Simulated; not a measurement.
Results of a calculation; reference values are marked as such.
Excited configurations of the mendelevium ion Md+: one electron is placed in a higher orbital outside [Rn] 5f13. The ground configuration is [Rn] 5f13 7s1. Level of theory: Dirac Kohn-Sham, PBE, spin-unpolarised, spherical densities, finite nucleus; open shells are shared between the two j in proportion to 2j + 1; Fermi nuclear charge, rms radius 5.89 fm (estimated from 0.836 A^(1/3) + 0.57 fm) (a radial shooting solver on a logarithmic mesh with Libxc functionals). Excitation = E - E(ground); binding = E(ion) - E, where the ion is the core of charge +2; n* = 2/sqrt(2 binding) in atomic units, and the quantum defect is n - n*. Eigenvalue and <r> are those of j = l + 1/2.

outer orbital  excitation (eV)  binding (eV)  quantum defect  <r> (bohr)
6d                       3.557         9.212           3.569       3.277
6f                       9.272         3.497           2.055       8.746
7p                       4.459         8.310           4.441       4.990
7d                       8.183         4.586           3.555       7.866
7f                      10.413         2.356           2.194       14.91

The Delta-SCF ionisation energy is 12.769 eV (NIST Atomic Spectra Database: 12.4 eV, semi-empirical). Self-interaction in the functional shifts the binding energies and quantum defects, so they are the method's values and not measured ones. Spin polarisation and multiplet splitting are left out, so open shells lie too high by an amount that depends on their filling. Sharing an open shell by 2j + 1 raises it above the true ground level by a part of the spin-orbit splitting, which enters the differences from NIST.

Beside tabulated values, note that spin-unpolarised runs miss the spin-polarisation part of the exchange energy of open shells.

Cost: 7 timed runs behind this took 0.21 to 0.26 s of wall time each (median 0.24 s), on one thread (processor not recorded).
